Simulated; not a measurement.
**Which is lower?**

The two ends of one reaction step of CH$_{5}$BO$_{2}$, closed shell (PBE0-D4/def2-TZVP).

A:

```csv
atom,x (Å),y (Å),z (Å)
B1,-0.9373,0.2887,0.4474
O2,0.2514,0.4383,-0.1878
C3,1.0836,-0.6635,-0.4740
O4,-1.7025,1.3789,0.7004
H5,-1.2935,2.1900,0.3823
H6,-1.3368,-0.7864,0.7955
H7,2.0514,-0.5190,0.0113
H8,1.2395,-0.7260,-1.5533
H9,0.6440,-1.6010,-0.1219
```

B:

```
9
angstrom
B -1.5602 0.2490 0.5079
O 0.2510 0.4327 0.4272
C 1.0462 -0.4376 -0.3774
O -2.0809 1.3410 0.3017
H 0.2791 1.3441 0.1057
H -1.6637 -0.9136 0.7368
H 2.1040 -0.2173 -0.2288
H 0.7857 -0.3473 -1.4341
H 0.8387 -1.4510 -0.0390
```

Program: an electronic-structure code. Basis: def2-TZVPP. Cores are frozen in the correlated methods. B3LYP uses VWN-RPA correlation.

Q: Which structure is lower at CCSD(T), and by how much? (An estimate is asked for; the value comes from the calculation.)

A: Computed: A, by 1.825 eV (electronic energy, against the other). By their contacts, A is CH₅BO₂ ([CH3][O][BH][OH]) and B is CH₅BO₂ ([CH3][OH][BH][O]).

All methods give the same order:

```tsv
method	E(B) − E(A) (eV)
SPW92	1.888
PBE-D4	1.725
BLYP-D4	1.643
r2SCAN-D4	1.838
B97M-V	1.876
PBE0-D4	1.890
B3LYP-D4	1.797
r2SCAN0-D4	1.953
BHLYP-D4	1.976
CAM-B3LYP-D4	1.875
wB97X-V	1.872
wB97M-V	1.825
B2PLYP	1.795
PBE-QIDH	1.935
RPA on PBE	1.761
HF	2.117
MP2	1.788
CCSD	1.890
CCSD(T)	1.825
```

T1 diagnostic: at most 0.015.

Labels in which every atom is bracketed show which atoms are joined, not bond orders.

For scale, one of the runs: CCSD(T)/def2-TZVPP, 194 basis functions, launched by `dft run in.yaml --threads 2 --pin off --events-out ev --progress --plain --max-ram 4352MiB`. The run took 48 s on 2 CPU threads of an Intel Xeon Platinum 8175M (shared host), with 2.4 GiB of host memory at its peak.
